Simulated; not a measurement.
```yaml
crystal:
  periodic: [false, false, false]
  atoms:
    - {symbol: Ge, position_ang: [2.276152, -0.713105, 0.098756]}
    - {symbol: Ge, position_ang: [-1.476832, 0.954377, -2.097065]}
    - {symbol: Ge, position_ang: [0.800722, 1.196156, -1.040049]}
    - {symbol: Ge, position_ang: [-1.241198, -0.925659, 1.341605]}
    - {symbol: Te, position_ang: [-1.319822, 1.742834, 0.541199]}
    - {symbol: Te, position_ang: [-0.236590, -1.414398, -1.281989]}
    - {symbol: Te, position_ang: [1.197558, -0.840194, 2.437543]}
basis:
  gaussian: {orbitals: def2-TZVP, initial_orbitals: start.molden}
hamiltonian: {xc: {name: CAM-B3LYP}, dispersion: d4}
scf: {omitted_lower_state_checks: [starts]}
output: {orbitals: {seedname: orbitals}}
```

The file start.molden holds the orbitals of an earlier run on this structure, at another level or in another basis.

```sh
$ dft run in.yaml --threads 4 --pin off --events-out ev --progress --plain --max-ram 4787MiB
```

Task: Does this run fit into the memory that it is given?

Result: No. It has 342 basis functions, and the program plans for 6 GiB where 5 GiB are given.

Timing: the CAM-B3LYP-D4/def2-TZVP single point behind this (7 atoms in its input) lasted 14 s of wall time on 4 threads of Intel Xeon at 2.5 GHz. The host was shared, so the time is rough. The program was a development build.
